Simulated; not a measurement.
Problem. Valence configurations of Mt (all share [Rn] 5f14). Calculated with a radial shooting solver on a logarithmic mesh with Libxc functionals: Dirac Kohn-Sham, LDA (Slater exchange, Perdew-Wang correlation), spin-unpolarised, spherical densities, point nucleus; open shells are shared between the two j in proportion to 2j + 1. Order these by energy: 6d7 7s1.5 7p0.5; 6d7 7p2; 6d8 7s1; 6d7 7s2; 6d7 7s1 7p1; 6d6.5 7s1 7p1.5; 6d6 7s2 7p1; 6d5 7s2 7p2; 6d7 7s0.5 7p1.5; 6d6.5 7s2 7p0.5.

Solution. From the lowest, in eV above it: 6d7 7s2 0.000; 6d8 7s1 2.451; 6d6.5 7s2 7p0.5 2.541; 6d7 7s1.5 7p0.5 3.542; 6d6 7s2 7p1 5.490; 6d7 7s1 7p1 7.217; 6d6.5 7s1 7p1.5 10.195; 6d7 7s0.5 7p1.5 11.028; 6d5 7s2 7p2 12.667; 6d7 7p2 14.970. A standard periodic table (an extrapolation for this element) lists [Rn] 5f14 6d7 7s2 as the ground configuration; this level of theory agrees among the configurations tried. The energies are those of spherical spin-averaged densities, not of single terms.

Time and hardware: 10 timed runs behind this took 0.25 to 0.28 s of wall time each (median 0.27 s), on one thread (processor not recorded).
